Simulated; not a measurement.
Molecular dynamics of H19NO8

The input (input.yaml):

```yaml
accuracy: low
crystal:
  lattice:
    - [6.745264, 0.0, 0.0]
    - [0.0, 6.745264, 0.0]
    - [0.0, 0.0, 6.745264]
  atoms:
    - { symbol: O, position: [0.1890365, 0.36424165, 0.16265543] }
    - { symbol: H, position: [0.32449686, 0.41053904, 0.19965179] }
    - { symbol: H, position: [0.2003126, 0.27136953, 0.05076727] }
    - { symbol: O, position: [0.5384747, 0.81790908, 1.016773] }
    - { symbol: H, position: [0.59429367, 0.78266843, 0.88358155] }
    - { symbol: H, position: [0.40281868, 0.85975921, 0.98994882] }
    - { symbol: O, position: [0.0902291, 0.78577209, 0.62359357] }
    - { symbol: H, position: [0.10158457, 0.86858085, 0.50021607] }
    - { symbol: H, position: [0.19967219, 0.68502704, 0.62540115] }
    - { symbol: O, position: [0.76869973, 0.1471727, 0.61266866] }
    - { symbol: H, position: [0.70771525, 0.01343889, 0.61895809] }
    - { symbol: H, position: [0.85977765, 0.14428971, 0.72827976] }
    - { symbol: O, position: [0.53868244, 0.53429377, 0.28742166] }
    - { symbol: H, position: [0.5490573, 0.64274636, 0.18375605] }
    - { symbol: H, position: [0.65572626, 0.45192362, 0.27030668] }
    - { symbol: O, position: [0.02509856, 0.0443268, 0.32711076] }
    - { symbol: H, position: [-0.08178065, 0.09086792, 0.41971561] }
    - { symbol: H, position: [0.09786248, 0.16924076, 0.29358209] }
    - { symbol: O, position: [0.0566947, 0.06880268, 0.90861599] }
    - { symbol: H, position: [0.00741621, 0.02165967, 1.03826374] }
    - { symbol: H, position: [0.08030254, -0.04859749, 0.8213774] }
    - { symbol: O, position: [0.69335543, 0.74714445, 0.65537864] }
    - { symbol: H, position: [0.6215203, 0.66639935, 0.5559158] }
    - { symbol: H, position: [0.83928275, 0.7294966, 0.63486181] }
    - { symbol: "N", position: [0.33515763, 0.46992168, 0.70753101] }
    - { symbol: H, position: [0.4791061, 0.42519226, 0.72958292] }
    - { symbol: H, position: [0.26919995, 0.45991499, 0.84198221] }
    - { symbol: H, position: [0.27530952, 0.35919537, 0.62255616] }
basis:
  ecutwfc: 420.0
kpoints:
  mp_grid: { grid: [1, 1, 1] }
hamiltonian:
  xc: pbesol
scf:
  occupations: { method: fermi_dirac, width: 0.05 }
  lower_state_search: "off"
md:
  timestep: 0.5
  n_steps: 300
  ensemble: nvt_langevin
  temperature: 250.0
  initial_velocities: maxwell_boltzmann
  seed: 977785
  friction: 0.02
```

Command:

```bash
$ dft run input.yaml --threads 1 --pin off --max-ram 3072MiB --backend cpu --events-out ev --progress --plain --runs-dir out
```

It starts from a partly relaxed structure (largest force component 0.53 eV/Å).

Output, in part (step lines):

```
md step     0: t =     0.00 fs  T =   241.1 K  F+E_penalty+E_count = -5168.14071941 eV  E_kin = 0.872505 eV  (9 SCF iters)
md step     1: t =     0.50 fs  T =   235.1 K  F+E_penalty+E_count = -5168.12449867 eV  E_kin = 0.850974 eV  (8 SCF iters)
md step     2: t =     1.00 fs  T =   228.8 K  F+E_penalty+E_count = -5168.08930284 eV  E_kin = 0.828075 eV  (7 SCF iters)
md step     3: t =     1.50 fs  T =   216.5 K  F+E_penalty+E_count = -5168.04717623 eV  E_kin = 0.783407 eV  (7 SCF iters)
md step     4: t =     2.00 fs  T =   210.5 K  F+E_penalty+E_count = -5168.00743882 eV  E_kin = 0.761827 eV  (7 SCF iters)
md step     5: t =     2.50 fs  T =   195.0 K  F+E_penalty+E_count = -5167.97577123 eV  E_kin = 0.705798 eV  (6 SCF iters)
md step     6: t =     3.00 fs  T =   192.5 K  F+E_penalty+E_count = -5167.95408377 eV  E_kin = 0.696625 eV  (6 SCF iters)
md step     7: t =     3.50 fs  T =   198.1 K  F+E_penalty+E_count = -5167.93952968 eV  E_kin = 0.717060 eV  (6 SCF iters)
[... lines left out ...]
md step   300: t =   150.00 fs  T =   247.7 K  F+E_penalty+E_count = -5167.35555132 eV  E_kin = 0.896479 eV  (8 SCF iters)
```

The steps, from the saved trajectory:

```
time (fs)  T (K)  potential energy less start (eV)
      0.0    241                             0.000
      5.0    196                             0.223
     10.0    179                             0.257
     15.0    188                             0.393
     20.0    168                             0.409
     25.0    177                             0.479
     30.0    206                             0.419
     35.0    183                             0.570
     40.0    225                             0.479
     45.0    207                             0.486
     50.0    178                             0.562
     55.0    166                             0.580
     60.0    150                             0.693
     65.0    178                             0.529
     70.0    145                             0.742
     75.0    189                             0.638
     80.0    199                             0.649
     85.0    244                             0.543
     90.0    218                             0.617
     95.0    245                             0.598
    100.0    236                             0.680
    105.0    240                             0.743
    110.0    252                             0.869
    115.0    229                             0.823
    120.0    262                             0.616
    125.0    231                             0.685
    130.0    250                             0.592
    135.0    266                             0.629
    140.0    286                             0.553
    145.0    245                             0.810
    150.0    248                             0.785
```

The run went to its last step. A run of 0.15 ps of so small a system gives no equilibrium averages. Limits of this set-up: coarse k mesh, low accuracy level.

Mean squared displacements from the first frame to the last, about the centre of mass: O 0.13 Å², H 0.29 Å², N 0.06 Å².

Last frame:

```xyz
28
Lattice="6.7453 0.0000 0.0000 0.0000 6.7453 0.0000 0.0000 0.0000 6.7453" Properties=species:S:1:pos:R:3
O 1.192 2.268 1.192
H 2.090 2.693 1.310
H 1.088 1.842 0.311
O 3.594 5.538 6.725
H 3.643 5.312 5.759
H 2.842 6.135 6.821
O 0.350 5.116 4.220
H 0.556 5.700 3.380
H 1.042 4.365 4.320
O 4.917 0.950 4.266
H 4.733 -0.070 4.317
H 5.648 1.182 4.905
O 3.527 3.685 1.830
H 3.436 4.347 1.005
H 4.285 3.168 1.640
O -0.022 0.242 2.425
H -0.799 0.481 2.955
H 0.515 1.052 2.271
O 1.058 0.257 6.125
H 0.634 -0.291 6.799
H 0.843 -0.328 5.280
O 4.464 5.137 4.019
H 4.178 4.639 3.226
H 5.505 5.047 4.105
N 2.134 3.230 4.987
H 2.654 3.475 5.787
H 1.605 2.455 5.367
H 2.856 2.882 4.362
```

Run time: 8 min on 1 thread of Arm Neoverse V1, on a shared host, peak memory 0.36 GiB.
